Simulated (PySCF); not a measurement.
H₆Cl₂Si₃ (SMILES [SiH3][Si]([SiH3])(Cl)Cl), singlet, at a GFN2-xTB geometry; HF/6-31G, IEF-PCM(tetrahydrofuran) (PySCF).

Input for PySCF:
```python
from pyscf import gto, scf, solvent

mol = gto.M(
    atom='''
Si    1.735579    1.579932    0.104639
Si   -0.002584    0.017977    0.010572
Si   -2.016619    0.442989    1.120883
Cl    0.727956   -1.789083    0.686202
Cl   -0.432247   -0.339029   -1.975245
H     1.271060    2.854880   -0.447209
H     2.960597    1.214938   -0.610956
H     2.100254    1.811502    1.504398
H    -3.037173   -0.602429    1.013478
H    -2.603458    1.680874    0.602164
H    -1.747608    0.645573    2.546551
''',
    basis='6-31g',
    charge=0,
    spin=0,
    verbose=4,
)

mf = scf.RHF(mol)
mf = mf.PCM()
mf.with_solvent.method = 'IEF-PCM'
mf.with_solvent.eps = 7.4257
mf.with_solvent.vdw_scale = 1.4
mf.kernel()
```

Output, abridged:

```
PySCF version 2.14.0

[INPUT] verbose = 4
[INPUT] num. atoms = 11
[INPUT] num. electrons = 82
[INPUT] charge = 0
[INPUT] spin (= nelec alpha-beta = 2S) = 0
[INPUT] symmetry False subgroup None
[INPUT] Mole.unit = angstrom
[INPUT] Symbol           X                Y                Z      unit          X                Y                Z       unit  Magmom
[INPUT]  1 Si     1.735579000000   1.579932000000   0.104639000000 AA    3.279768977547   2.985638775436   0.197739051948 Bohr   0.0
[INPUT]  2 Si    -0.002584000000   0.017977000000   0.010572000000 AA   -0.004883052306   0.033971606541   0.019978184589 Bohr   0.0
[INPUT]  3 Si    -2.016619000000   0.442989000000   1.120883000000 AA   -3.810857607594   0.837127886195   2.118161887681 Bohr   0.0
[INPUT]  4 Cl     0.727956000000  -1.789083000000   0.686202000000 AA    1.375637470734  -3.380876884115   1.296733846129 Bohr   0.0
[INPUT]  5 Cl    -0.432247000000  -0.339029000000  -1.975245000000 AA   -0.816828448165  -0.640671958285  -3.732672078917 Bohr   0.0
[INPUT]  6 H      1.271060000000   2.854880000000  -0.447209000000 AA    2.401955287890   5.394941318498  -0.845102530441 Bohr   0.0
[INPUT]  7 H      2.960597000000   1.214938000000  -0.610956000000 AA    5.594717495209   2.295900078327  -1.154539514160 Bohr   0.0
[INPUT]  8 H      2.100254000000   1.811502000000   1.504398000000 AA    3.968904852022   3.423242654102   2.842900202343 Bohr   0.0
[INPUT]  9 H     -3.037173000000  -0.602429000000   1.013478000000 AA   -5.739425162924  -1.138425819496   1.915195853272 Bohr   0.0
[INPUT] 10 H     -2.603458000000   1.680874000000   0.602164000000 AA   -4.919822596808   3.176391509902   1.137925042073 Bohr   0.0
[INPUT] 11 H     -1.747608000000   0.645573000000   2.546551000000 AA   -3.302500493099   1.219956163414   4.812283952237 Bohr   0.0

nuclear repulsion = 506.732335323129
number of shells = 47
number of NR pGTOs = 254
number of NR cGTOs = 77
basis = 6-31g
ecp = {}

******** <class 'pyscf.solvent._attach_solvent.PCMRHF'> ********
method = PCMRHF
initial guess = minao
damping factor = 0
level_shift factor = 0
DIIS = <class 'pyscf.scf.diis.CDIIS'>
diis_start_cycle = 1
diis_space = 8
diis_damp = 0
SCF conv_tol = 1e-09
SCF conv_tol_grad = None
SCF max_cycles = 50
direct_scf = True
direct_scf_tol = 1e-13
******** <class 'pyscf.solvent.pcm.PCM'> (In testing) ********

WARN: PCM is an experimental feature. It is still in testing.
Features and APIs may be changed in the future.

lebedev_order = 29 (302 grids per sphere)
eps = 7.4257
frozen = False
Set gradient conv threshold to 3.16228e-05
Initial guess from minao.
PCM E_diel = -5.92808399198091e-05
Solvent Energy = -5.92808399198091e-05
init E= -1789.3405331249
  HOMO = -0.250876176623663  LUMO = 0.0645614659251181  gap/eV = 8.58350
PCM E_diel = -0.00671428508181653
Solvent Energy = -0.00671428508181653
cycle= 1 E= -1789.03364921223  delta_E= 0.307  |g|= 0.381  |ddm|= 2.89
  HOMO = -0.420786704801127  LUMO = 0.0329925988317858  gap/eV = 12.34796
PCM E_diel = -0.00322686272629941
Solvent Energy = -0.00322686272629941
cycle= 2 E= -1789.09965039391  delta_E= -0.066  |g|= 0.13  |ddm|= 1.12
  HOMO = -0.393607068442958  LUMO = 0.0747845540800833  gap/eV = 12.74559
PCM E_diel = -0.00398627523150354
Solvent Energy = -0.00398627523150354
cycle= 3 E= -1789.10649156285  delta_E= -0.00684  |g|= 0.0245  |ddm|= 0.343
  HOMO = -0.393342547818734  LUMO = 0.0779087745635125  gap/eV = 12.82340
PCM E_diel = -0.00393528687199277
Solvent Energy = -0.00393528687199277
cycle= 4 E= -1789.10695442581  delta_E= -0.000463  |g|= 0.00416  |ddm|= 0.105
  HOMO = -0.395261801800707  LUMO = 0.0768731064255923  gap/eV = 12.84745
PCM E_diel = -0.00393698821970426
Solvent Energy = -0.00393698821970426
cycle= 5 E= -1789.10696857324  delta_E= -1.41e-05  |g|= 0.000972  |ddm|= 0.0217
  HOMO = -0.395162549009586  LUMO = 0.0769393378857177  gap/eV = 12.84655
PCM E_diel = -0.00393342041399256
Solvent Energy = -0.00393342041399256
cycle= 6 E= -1789.10696956462  delta_E= -9.91e-07  |g|= 0.000205  |ddm|= 0.00715
  HOMO = -0.395148769664723  LUMO = 0.0769669737579233  gap/eV = 12.84692
PCM E_diel = -0.00393173571747555
Solvent Energy = -0.00393173571747555
cycle= 7 E= -1789.10696960741  delta_E= -4.28e-08  |g|= 5.16e-05  |ddm|= 0.00111
  HOMO = -0.395147418826981  LUMO = 0.0769662742481554  gap/eV = 12.84687
PCM E_diel = -0.00393089536812236
Solvent Energy = -0.00393089536812236
cycle= 8 E= -1789.10696961031  delta_E= -2.9e-09  |g|= 1.39e-05  |ddm|= 0.000265
  HOMO = -0.395147129751759  LUMO = 0.0769659209596101  gap/eV = 12.84685
PCM E_diel = -0.00393061595861796
Solvent Energy = -0.00393061595861796
cycle= 9 E= -1789.10696961051  delta_E= -2.09e-10  |g|= 2.08e-06  |ddm|= 8.52e-05
  HOMO = -0.395147222621544  LUMO = 0.076966071883998  gap/eV = 12.84686
PCM E_diel = -0.00393059419769491
Solvent Energy = -0.00393059419769491
Extra cycle  E= -1789.10696961053  delta_E= -1.14e-11  |g|= 8.65e-07  |ddm|= 9.02e-06
converged SCF energy = -1789.10696961053
```
